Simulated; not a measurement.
**A geometry optimisation of C3H3FO2Zn with PBE0-D4/def2-SVP**

The starting geometry of this gas-phase singlet was optimised with GFN2-xTB.

```xyz
10

C    -0.5155   -0.1769   -0.7935
C     0.9971   -1.0279    0.6709
C     0.1355    0.9655   -0.0109
F    -0.1598   -0.1203   -2.1183
O     0.0151   -1.3262   -0.2279
O     1.1302    0.2940    0.7483
Zn    0.0490   -1.6173    2.5178
H    -1.6121   -0.1976   -0.7755
H    -0.5680    1.4640    0.6637
H     0.6116    1.6916   -0.6718
```

Predict what becomes of its bonds when it is optimised with PBE0-D4/def2-SVP.

It loosens into C3H3FO2 + Zn, which stay close as a complex. Contacts that open: C2–Zn7 (2.16 → 2.60 Å).

The energy falls by 0.27 eV over 8 steps:

| step | E − E(last) (eV) |
| --- | --- |
| 1 | 0.274 |
| 2 | 0.117 |
| 3 | 0.047 |
| 4 | 0.020 |
| 5 | 0.003 |
| 6 | 0.000 |
| 7 | 0.000 |
| 8 | 0.000 |

Final geometry (Å):

| atom | x (Å) | y (Å) | z (Å) |
| --- | --- | --- | --- |
| C | -0.5273 | -0.1041 | -0.8853 |
| C | 0.9054 | -1.0116 | 0.6526 |
| C | 0.1125 | 1.0004 | -0.0781 |
| F | -0.0689 | -0.1301 | -2.1562 |
| O | -0.0715 | -1.2663 | -0.2146 |
| O | 1.0826 | 0.2871 | 0.7065 |
| Zn | 0.2435 | -1.9477 | 2.9905 |
| H | -1.6262 | -0.1153 | -0.9068 |
| H | -0.5883 | 1.4995 | 0.6064 |
| H | 0.6213 | 1.7368 | -0.7122 |

No frequencies were run, so the end isn't proven a minimum. Run with an electronic-structure code, 35 s on 2 threads of Arm Neoverse V1, on a shared host.
